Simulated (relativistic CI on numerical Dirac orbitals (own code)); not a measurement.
A reference radial Dirac CI calculation of Ac³⁺ gave the lowest total energy -25704.57093 Ha in 61 SCF steps, from this input:

```
atom Ac  Z=89  charge=3  electrons=86
nucleus A=227  rms_radius_fm=5.6697
hamiltonian dirac-coulomb  breit=on  qed=on  c_scale=1
orbitals kli  potential=per-configuration
slater_scale 1
correlation none
mixing on
grid step=0.0125 r_max=64.9
scf mixing=0.4 start=green max_iterations=150 tolerance=2e-08 node_fill=0.05
configurations
  [Xe] 4f14 5d10 6s2 6p6
  [Xe] 4f14 5d10 6s2 6p5 6d
  [Xe] 4f14 5d10 6s2 6p4 6d2
  [Xe] 4f14 5d10 5f2 6s2 6p4
  [Xe] 4f14 5d10 6s2 6p5 6f
end
```

One setting was then changed, and the output read:

```
SCF 1: [Xe] 4f14 5d10 6s2 6p6
 iter      energy (Ha)   residual   last orbital (Ha)
    1    -24868.169377   3.04e+00     -2.60255
    2    -24905.701262   9.07e-01     -1.84310
    3    -24909.568018   2.34e-01     -1.61619
    4    -24909.725310   1.14e-01     -1.66859
    5    -24909.744222   1.27e-02     -1.64578
    6    -24909.743312   4.90e-03     -1.64131
    7    -24909.744164   1.64e-03     -1.64349
    8    -24909.743994   1.08e-04     -1.64308
    9    -24909.743983   4.24e-06     -1.64304
   10    -24909.743983   2.32e-06     -1.64305
   11    -24909.743983   9.71e-08     -1.64305
   12    -24909.743983   2.09e-09     -1.64305
SCF 2: [Xe] 4f14 5d10 6s2 6p5 6d
 iter      energy (Ha)   residual   last orbital (Ha)
    1    -24867.801625   3.03e+00     -1.51526
    2    -24904.993696   9.07e-01     -1.04511
    3    -24908.826570   2.35e-01     -0.92379
    4    -24908.983063   1.12e-01     -0.95289
    5    -24909.001229   1.70e-02     -0.94057
    6    -24909.000167   4.80e-03     -0.93690
    7    -24909.000912   8.52e-04     -0.93809
    8    -24909.000810   5.72e-05     -0.93795
    9    -24909.000815   2.89e-05     -0.93795
   10    -24909.000818   2.13e-06     -0.93796
   11    -24909.000818   3.44e-08     -0.93796
   12    -24909.000818   2.60e-09     -0.93796
SCF 3: [Xe] 4f14 5d10 6s2 6p4 6d2
 iter      energy (Ha)   residual   last orbital (Ha)
    1    -24867.389785   3.01e+00     -1.51526
    2    -24904.242495   9.05e-01     -1.05270
    3    -24908.045273   2.38e-01     -0.94155
    4    -24908.199570   1.12e-01     -0.98085
    5    -24908.218406   2.20e-02     -0.96754
    6    -24908.217320   4.95e-03     -0.96202
    7    -24908.217972   4.41e-05     -0.96324
    8    -24908.217978   3.56e-05     -0.96326
    9    -24908.217974   2.33e-05     -0.96325
   10    -24908.217976   1.11e-07     -0.96326
   11    -24908.217976   3.58e-08     -0.96326
   12    -24908.217976   8.98e-10     -0.96326
SCF 4: [Xe] 4f14 5d10 5f2 6s2 6p4
 iter      energy (Ha)   residual   last orbital (Ha)
    1    -24862.824890   3.20e+00     -2.60255
    2    -24904.396629   8.93e-01     -1.78409
    3    -24908.016241   2.51e-01     -1.58071
    4    -24908.221361   9.35e-02     -1.61261
    5    -24908.238352   1.12e-02     -1.58999
    6    -24908.237993   2.12e-03     -1.58518
    7    -24908.237816   1.25e-03     -1.58473
    8    -24908.238072   1.46e-04     -1.58534
    9    -24908.238049   4.84e-06     -1.58530
   10    -24908.238049   1.30e-06     -1.58531
   11    -24908.238049   1.08e-07     -1.58531
   12    -24908.238049   5.93e-09     -1.58531
SCF 5: [Xe] 4f14 5d10 6s2 6p5 6f
 iter      energy (Ha)   residual   last orbital (Ha)
    1    -24867.941541   3.02e+00     -0.62331
    2    -24904.522482   9.07e-01     -0.49447
    3    -24908.338609   2.37e-01     -0.45439
    4    -24908.501185   9.73e-02     -0.45284
    5    -24908.512531   1.29e-02     -0.45088
    6    -24908.511677   1.50e-03     -0.45038
    7    -24908.511996   1.58e-04     -0.45043
    8    -24908.512032   1.82e-05     -0.45044
    9    -24908.512033   2.16e-06     -0.45044
   10    -24908.512032   1.42e-06     -0.45044
   11    -24908.512032   3.25e-08     -0.45044
   12    -24908.512032   9.82e-09     -0.45044
orbital energies (Ha): 5s -9.7133  5p1/2 -7.8491  5p3/2 -6.9811  5d3/2 -4.0702  5d5/2 -3.9271  6s -2.3022  6p1/2 -1.7850  6p3/2 -1.6430
configuration averages (Ha): Dirac-Coulomb, Breit, QED
  6p6                         -24909.743983   20.185029   16.817185
  6p5 6d                      -24909.000818   20.183784   16.816974
  6p4 6d2                     -24908.217976   20.182460   16.816741
  6p4 5f2                     -24908.238049   20.178978   16.815977
  6p5 6f                      -24908.512032   20.183745   16.817122
levels: no., configuration, term, J, E (cm-1), weight
   1 6p6                    1S   0                0.0  0.97
   2 6p5 6d                 3P*  0           151766.2  1.00
   3 6p5 6d                 3P*  1           154820.8  0.91
   4 6p5 6d                 3P*  2           160498.6  0.70
   5 6p5 6d                 3F*  4           160606.9  1.00
   6 6p5 6d                 3F*  3           162140.3  0.69
   7 6p5 6d                 1D*  2           166155.1  0.43
   8 6p5 6d                 3D*  3           171269.8  0.62
   9 6p5 6d                 3D*  1           184361.4  0.83
  10 6p5 6d                 3F*  2           193888.8  0.62
  11 6p5 6d                 3D*  2           197760.4  0.49
  12 6p5 6d                 1F*  3           199914.7  0.41
  13 6p5 6d                 1P*  1           229908.1  0.91
  14 6p5 6f                 3D   1           270760.7  0.99
lowest total energy -24872.807239 Ha
end: converged
```

Question: Which setting was changed?
A. Slater scale
B. configuration list
C. SCF tolerance
D. speed of light

Answer: D. The speed of light × 1.25.
